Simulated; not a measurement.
Results of a calculation; reference values are marked as such.
P+, 14 electrons, occupied as [Ne] 3s1.75 3p2 4s0.25 (fractional occupations, a model configuration). Level of theory: Dirac Kohn-Sham, LDA (Slater exchange, VWN5 correlation), spin-unpolarised, spherical densities, point nucleus; open shells fill j = l - 1/2 first (a radial shooting solver on a logarithmic mesh with Libxc functionals).

Radial electron density D(r) = 4 pi r^2 rho(r):

```
   r/bohr * D(r) (the largest magnitude, 17, reaches the edge; | marks zero)
  0.01465 |           *
  0.01678 |              *
  0.01923 |                  *
  0.02203 |                      *
  0.02524 |                          *
  0.02868 |                              *
  0.03286 |                                   *
  0.03765 |                                        *
  0.04313 |                                             *
  0.04941 |                                                 *
  0.05661 |                                                    *
  0.06486 |                                                      *
  0.07372 |                                                      *
  0.08446 |                                                    *
  0.09676 |                                                 *
   0.1109 |                                             *
    0.127 |                                         *
   0.1455 |                                     *
   0.1654 |                                   *
   0.1895 |                                  *
   0.2171 |                                     *
   0.2487 |                                         *
   0.2849 |                                             *
   0.3264 |                                                 *
    0.371 |                                                  *
   0.4251 |                                                 *
    0.487 |                                           *
   0.5579 |                                   *
   0.6392 |                          *
   0.7323 |                  *
   0.8323 |            *
   0.9536 |        *
    1.093 |      *
    1.252 |      *
    1.434 |      *
    1.643 |      *
    1.882 |      *
    2.139 |    *
    2.451 |   *
    2.808 |  *
    3.217 | *
    3.686 |*
    4.223 *
    4.799 *
    5.499 *
      6.3 *
    7.217 *
    8.269 *
    9.473 *
    10.77 *
    12.34 *
```

D(r) has 3 maxima, at r = 0.0703, 0.371, 1.53 bohr, and minima at 0.178, 1.20 bohr, inside which lie 2.18, 10.44 electrons.

Timing: the calculation behind this took 0.09 s on one thread (processor not recorded).
